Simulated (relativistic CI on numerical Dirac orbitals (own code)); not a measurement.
**Fm41+: computed level list**

Method of calculation: Dirac-Coulomb-Breit CI, separate exchange-only KLI orbitals for each configuration, model QED, unscaled Slater integrals (own radial code, finite nucleus).

Configurations in the expansion (outside the closed core [Ar] 3d10): 4s2.4p6.4d10.4f13, 4s2.4p6.4d9.4f14, 4s2.4p6.4d10.4f12.5s, 4s2.4p6.4d10.4f11.5s2, 4s2.4p6.4d10.4f12.5p, 4s2.4p5.4d10.4f14, 4s2.4p6.4d10.4f11.5s.5p, 4s2.4p6.4d10.4f12.5d, 4s2.4p6.4d10.4f11.5p2, 4s2.4p6.4d10.4f11.5s.5d, 4s2.4p6.4d9.4f13.5s, 4s2.4p6.4d9.4f12.5s2, 4s.4p6.4d10.4f14, 4s2.4p6.4d10.4f12.5f, 4s2.4p6.4d10.4f11.5p.5d, 4s2.4p6.4d8.4f14.5s, 4s2.4p6.4d9.4f12.5s.5p, 4s2.4p6.4d9.4f13.5p, 4s2.4p6.4d10.4f12.6s, 4s2.4p6.4d8.4f14.5p, 4s2.4p6.4d10.4f11.5d2, 4s2.4p6.4d10.4f12.5g, 4s2.4p6.4d9.4f12.5p2, 4s2.4p6.4d10.4f12.6p, 4s2.4p6.4d8.4f13.5s2, 4s2.4p6.4d9.4f13.5d, 4s2.4p5.4d10.4f12.5s2, 4s2.4p6.4d8.4f14.5d, 4s2.4p6.4d10.4f12.6d, 4s2.4p5.4d10.4f13.5s, 4s2.4p5.4d9.4f14.5s, 4s2.4p6.4d10.4f12.7s, 4s2.4p6.4d9.4f13.6s, 4p6.4d10.4f14.5s. Levels of other configurations are missing.

The lowest level is 4s2.4p6.4d10.4f13 2F°_7/2, with 100 % of that term; Hund's rules for 4s2.4p6.4d10.4f13 give 2F° with J = 7/2, in agreement.

```tsv
No.	Configuration	Term	J	E (10³ cm⁻¹)	%	Landé g
1	4s2.4p6.4d10.4f13	2F°	7/2	0.0	100	1.136
2	4s2.4p6.4d10.4f13	2F°	5/2	157.1	100	0.850
3	4f12(3H).5s	4H	13/2	2233.0	94	1.216
4	4f12(3H).5s	2H	11/2	2247.6	61	1.087
5	4f12(3F).5s	4F	9/2	2249.6	63	1.238
6	4f12(3F).5s	2F	7/2	2258.8	39	1.034
7	4f12(1D).5s	2D	5/2	2306.0	52	1.256
8	4f12(1D).5s	2D	3/2	2308.1	53	0.836
9	4f12(3H).5s	4H	9/2	2390.2	74	0.966
10	4f12(3H).5s	4H	11/2	2390.5	67	1.112
11	4f12(3P).5s	4P	1/2	2392.6	47	2.111
12	4f12(3F).5s	4F	7/2	2404.7	62	1.063
13	4f12(1G).5s	2G	9/2	2409.3	38	1.111
14	4f12(3F).5s	4F	5/2	2414.6	65	0.974
15	4f12(3F).5s	2F	7/2	2417.1	56	1.066
16	4f12(3P).5s	4P	5/2	2459.7	56	1.289
17	4f12(3F).5s	4F	3/2	2462.9	39	1.063
18	4f12(1I).5s	2I	13/2	2474.4	94	1.079
19	4f12(1I).5s	2I	11/2	2475.3	93	0.927
20	4f12(3P).5s	4P	3/2	2491.4	66	1.568
21	4f12(3P).5s	2P	1/2	2501.9	70	1.250
22	4f12(3H).5s	4H	7/2	2552.4	66	0.746
23	4f12(3H).5s	2H	9/2	2561.7	47	0.981
24	4f12(1D).5s	2D	3/2	2604.1	46	0.772
25	4f12(1D).5s	2D	5/2	2605.6	45	1.141
26	4f12(1S).5s	2S	1/2	2719.3	62	1.959
27	4f12(3H).5p	4G°	11/2	2932.7	57	1.191
28	4f12(3H).5p	2I°	13/2	2942.1	43	1.111
29	4f12(1G).5p	2F°	7/2	2948.7	32	1.190
30	4f12(3F).5p	2G°	9/2	2955.2	36	1.084
31	4f12(1D).5p	2D°	3/2	3003.2	38	1.123
32	4f12(1D).5p	2F°	5/2	3006.7	46	0.977
33	4f12(3H).5p	4I°	11/2	3089.7	52	0.991
34	4f12(1S).5p	2P°	1/2	3090.9	52	0.665
35	4f12(3H).5p	4G°	9/2	3091.0	32	1.044
36	4f12(3F).5p	4G°	7/2	3104.5	30	1.029
37	4f12(1G).5p	2H°	9/2	3111.3	34	1.006
38	4f12(3F).5p	4F°	5/2	3112.1	40	1.120
39	4f12(3F).5p	2F°	7/2	3120.3	31	1.060
40	4f12(3P).5p	4P°	3/2	3157.1	26	1.207
41	4f12(3P).5p	2D°	5/2	3164.4	27	1.062
42	4f12(1I).5p	2K°	13/2	3172.8	69	0.973
43	4f12(1I).5p	2H°	11/2	3178.0	61	1.035
44	4f12(3P).5p	4P°	1/2	3185.2	52	1.792
45	4f12(3P).5p	4D°	3/2	3199.6	47	1.251
46	4f12(3H).5p	4I°	9/2	3252.6	50	0.840
47	4f12(3H).5p	2G°	7/2	3270.6	41	0.888
48	4f12(1D).5p	2F°	5/2	3304.2	44	0.895
49	4f12(1D).5p	2D°	3/2	3313.9	40	0.994
50	4s2.4p6.4d9.4f14	2D	5/2	3408.9	100	1.193
51	4f12(1S).5p	2P°	1/2	3422.0	70	0.659
52	4s2.4p6.4d9.4f14	2D	3/2	3975.3	100	0.791
53	4f12(3H).5p	4I°	15/2	4022.7	94	1.186
54	4f12(3H).5p	2G°	9/2	4032.8	62	1.112
55	4f12(3F).5p	4G°	11/2	4033.9	47	1.168
56	4f12(1G).5p	2G°	9/2	4049.0	45	1.170
57	4f12(3H).5p	4H°	13/2	4051.4	66	1.171
58	4f12(3F).5p	2F°	7/2	4051.7	48	1.147
59	4f12(1G).5p	2F°	5/2	4056.1	41	1.031
60	4f12(3F).5p	4G°	11/2	4064.6	46	1.164
61	4f12(1D).5p	2D°	5/2	4094.0	50	1.161
62	4f12(1D).5p	2P°	3/2	4104.0	44	1.129
63	4f12(1D).5p	2F°	7/2	4118.2	51	1.165
64	4f12(1D).5p	2P°	1/2	4124.1	59	0.727
65	4f12(3H).5p	4G°	7/2	4173.0	57	0.997
66	4f12(3H).5p	4I°	13/2	4179.5	69	1.097
67	4f12(3H).5p	4G°	9/2	4185.5	41	1.060
68	4f12(1S).5p	2P°	3/2	4199.6	37	1.336
69	4f12(3H).5p	4H°	11/2	4200.1	38	1.102
70	4f12(3H).5p	4G°	5/2	4202.7	26	1.017
```

Energies count from the lowest computed level; ° marks odd parity. Percentages are summed over parent terms; the parents shown are those of the largest component, closed shells are left out there.

The mean weight of the leading LS term, summed over parents, in these 70 levels is 55 %, and that of the leading jj configuration (from the same eigenvectors) 98 %, so jj coupling describes them better and the LS labels are nominal.

At this charge energies of transitions that change n are usually good to better than 1 %, and those within a shell (Δn = 0) to a few per cent.

LS names give the leading component of a level, which can be under half, so a name can repeat, a term be missing and a line seem to break the LS rules.

Run time: the run behind this took 25 s of wall time on one thread (processor not recorded).
